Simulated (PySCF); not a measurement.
Excitations are Tamm–Dancoff values on a coarser integration grid. The basis has no diffuse functions, so Rydberg states are missing or too high.

## CH3B2N (charge 0, multiplicity 1)

Level of theory: ωB97X-D3(BJ)/def2-TZVP // PBE0-D3(BJ)/def2-TZVP run with PySCF 2.14.0. In this run the bonds changed from the drawn structure B=BC=N.

| Item | Value |
|---|---|
| HOMO | -8.30 eV |
| dipole moment | 2.02 D |
| LUMO | -0.20 eV |
| HOMO–LUMO gap | 8.11 eV |
| S1 excitation (TDA) | 2.93 eV |
| S1 oscillator strength | 0.000 |
| brightest of the four lowest singlets (TDA) | 3.95 eV |
| T1 excitation (TDA) | 1.73 eV |
| S1–T1 gap (TDA) | 1.20 eV |
| vertical ionisation energy (Delta-SCF) | 8.28 eV |
| total energy | -3928.04 eV |
| cost | around 80 core-seconds (rough) |

Bonds (Å): B1–B2 1.465, B1–H5 1.177, B2–C3 1.426, B2–H6 1.318, C3–N4 1.198, N4–H7 1.015. Bond angles (°): B2–B1–H5 170.9, B1–B2–C3 177.1, B1–B2–H6 60.7, C3–B2–H6 117.6, B2–C3–N4 174.9, C3–N4–H7 125.2.
Charge 0, spin multiplicity 1.
